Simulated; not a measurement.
Ionisation ladder of platinum, from Pt LXVII to Pt LXXVIII. Each ion is in the ground configuration listed by NIST, and IE = E(next ion) - E(this ion), with E = 0 for the bare nucleus. Method: scalar-relativistic Kohn-Sham, BLYP, spin-polarised, spherical densities, finite nucleus; open shells are filled with parallel spins first (spin-orbit coupling, left out, can overturn this in heavy ions); Fermi nuclear charge, rms radius 5.427 fm; computed with a radial shooting solver on a logarithmic mesh with Libxc functionals.

species	configuration	E (hartree)	IE, Delta-SCF (eV)	-e(HOMO) (eV)	HOMO	<r> HOMO (bohr)	IE, NIST (eV)	kind	error (eV)
Pt LXVII	[Ne] 3s2	-13022.7163	7983.4	7927.9	3s	0.171	7960	theory	+23.4
Pt LXVIII	[Ne] 3s1	-12729.3310	8126.9	8069.9	3s up	0.171	8100	theory	+26.9
Pt LXIX	[Ne]	-12430.6746	18063.3	17895.6	2p	0.0640	17540	theory	+523.3
Pt LXX	[He] 2s2 2p5	-11766.8617	18414.2	18247.7	2p down	0.0636	17890	theory	+524.2
Pt LXXI	[He] 2s2 2p4	-11090.1509	18758.9	18596.0	2p down	0.0633	18280	theory	+478.9
Pt LXXII	[He] 2s2 2p3	-10400.7726	19224.8	19050.2	2p up	0.0628	18630	theory	+594.8
Pt LXXIII	[He] 2s2 2p2	-9694.2745	19586.0	19412.6	2p up	0.0625	20840	theory	-1254.0
Pt LXXIV	[He] 2s2 2p1	-8974.5015	19940.3	19770.9	2p up	0.0621	21280	theory	-1339.7
Pt LXXV	[He] 2s2	-8241.7080	21901	21767	2s	0.0695	21840	theory	+60.7
Pt LXXVI	[He] 2s1	-7436.8725	22260	22123	2s up	0.0692	22205.7	theory	+54.2
Pt LXXVII	[He]	-6618.8353	89293	88738	1s	0.0171	88955.1	theory	+338.3
Pt LXXVIII	1s1	-3337.3642	90814	90254	1s up	0.0170	90659.8	theory	+154.5

Reference values: NIST Atomic Spectra Database (exp. = measured, semi-emp. = semi-empirical, theory = theoretical value adopted there). The ionisation energy per charge of the ion left behind rises most, in proportion, at Pt LXXVII ([He]), from 292.89 to 1159.7 eV. Open shells are spherical and high-spin; term and fine-structure splittings are not resolved. Spin-orbit splitting is averaged out at the scalar-relativistic level.

Cost: 12 timed runs behind this needed 0.03 to 0.1 s of wall time each (median 0.07 s), on one thread (processor not recorded).
